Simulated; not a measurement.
Total energies of Mn(dme)(tfac)2 (C14H18F6MnO6) from the program at PBE-D4/def2-TZVP, gas phase (1 Eh = 27.2114 eV = 2625.5 kJ/mol). The reference geometry is relaxed at PBE-D4/def2-SVP.

```json
{"state": "charge 0 sextet", "geometry": "reference", "energy (Eh)": "-2744.62295"}
{"state": "charge 1 quintet", "geometry": "reference", "energy (Eh)": "-2744.38063"}
{"state": "charge 0 doublet", "geometry": "relaxed at PBE-D4/def2-SVP", "energy (Eh)": "-2744.61212"}
{"state": "free Mn atom (sextet)", "geometry": "–", "energy (Eh)": "-1150.72327"}
{"state": "free O atom (triplet)", "geometry": "–", "energy (Eh)": "-75.00967"}
{"state": "free C atom (triplet)", "geometry": "–", "energy (Eh)": "-37.79597"}
{"state": "free H atom (doublet)", "geometry": "–", "energy (Eh)": "-0.49962"}
{"state": "free F atom (doublet)", "geometry": "–", "energy (Eh)": "-99.66912"}
```

Single mean-field runs in def2-TZVP are fitted with def2-universal-jkfit.

Question: Work out the vertical ionisation energy to the quintet.

Answer: E(charge 1 quintet) − E(charge 0 sextet) = -2744.38063 − (-2744.62295) = 0.24232 Eh = 6.59 eV. For comparison, −ε of the highest occupied level of the spin that leaves is 4.01 eV at this level, 2.58 eV less.

Question: Which of the charge 0 states is lowest, and how far above it are the others?

Answer: The sextet. doublet: -2744.61212 − (-2744.62295) = 0.01083 Eh = 28.4 kJ/mol.

Question: What is the binding energy per atom against free atoms?

Answer: Atoms: 1 × (-1150.72327) + 6 × (-75.00967) + 14 × (-37.79597) + 18 × (-0.49962) + 6 × (-99.66912) = -2736.93275 Eh. Binding: -2736.93275 − (-2744.62295) = 7.69020 Eh = 209.26 eV, or 4.65 eV for each of 45 atoms (no zero-point energy, no counterpoise term).

At PBE-D4/def2-TZVP the charge 1 quintet is spin-contaminated (final ⟨S²⟩ up to 6.18, 6.00 for a pure state). At PBE-D4/def2-TZVP the charge 0 doublet is spin-contaminated (final ⟨S²⟩ up to 0.90, 0.75 for a pure state).  The quartet lies 0.27 eV above the sextet at this level but is left out (at the level of its geometry, ⟨S²⟩ 4.08, where a pure state has 3.75).

Timing: 3 timed runs behind this (PBE-D4/def2-TZVP single point; inputs of 45 atoms) took 9.5 to 13 s of wall time each, on one NVIDIA H100 GPU, with 2 threads of AMD EPYC 7R13. Launch command: `dft run in.yaml --threads 2 --pin off --events-out ev --progress --plain --max-ram 31744MiB --backend cuda --devices 0, --max-vram 18GiB`. The hosts and some GPUs were shared with other jobs. The program was a development build.
